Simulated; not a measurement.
Reaction (substitution at a C–C bond): `CC(C)(C)I` + `C[O][GaH][OH]` → `C[O][GaH][O]C` + `CC(C)I`

Gas-phase electronic energies from the program, PBE0-D4/def2-TZVP geometries. CCSD(T)/CBS adds triple-zeta CCSD(T) − MP2 to the extrapolated MP2 energy (def2 sets, frozen cores). DFT in def2-TZVPP. B3LYP here is the variant with VWN-RPA as its local correlation; programs differ in this. def2 core potentials past Kr. For Ga, I outer-core shells are correlated without core-valence functions, which leaves a few kJ/mol of doubt a bond. Scalar relativity is left out up to krypton. Each species was taken in one conformer, which may not be the lowest.

| level | ΔE (eV) |
| --- | --- |
| B3LYP-D4 | 0.62 |
| RPA@PBE/def2-TZVPP | 0.68 |
| SCS-MP2/def2-QZVPP | 0.77 |
| MP2/CBS(def2) | 0.87 |

(1) What does CCSD(T)/CBS give? (Estimate.)

Largest T1 diagnostic among the species: 0.015.

## Answers

(1) The calculation gave: +0.77 eV. The listed levels differ from it by -0.15, -0.09, 0.00, 0.10 eV.

In def2-TZVPP, CCSD(T) changes the Hartree–Fock value by +0.23 eV (the triples alone add +0.03 eV) and MP2 changes it by +0.34 eV. The D4 term adds +0.08 eV with B3LYP and +0.04 eV with PBE0; it sums over pairs of atoms, weighted by their polarisabilities, and B3LYP, whose exchange is more repulsive, gets the larger term. Leaving LDA and LC-ωPBE aside and taking each functional with its dispersion term where it has one, the values, not all of them listed here, spread over 0.13 eV, from BLYP-D4 to PBE-QIDH. LDA lies +0.12 eV from PBE without D4.

CCSD(T)/CBS has its own doubt, a few kJ/mol and more with outer-core shells, so smaller differences from it don't rank the levels.

Wall times of runs on species here (9 to 14 atoms): BLYP-D4/def2-TZVPP single point (4 runs), 1.6 to 3.1 s each on 2 to 4 threads, plus one NVIDIA H100 GPU for one of the runs; PBE0-D4/def2-TZVP vibrational analysis (4 runs), 2 to 3.3 min each on 2 to 4 threads, plus one NVIDIA H100 GPU for 2 of the runs. They ran on AMD EPYC 7R13 or Arm Neoverse V2. The hosts and some GPUs were shared, and the program was a development build.
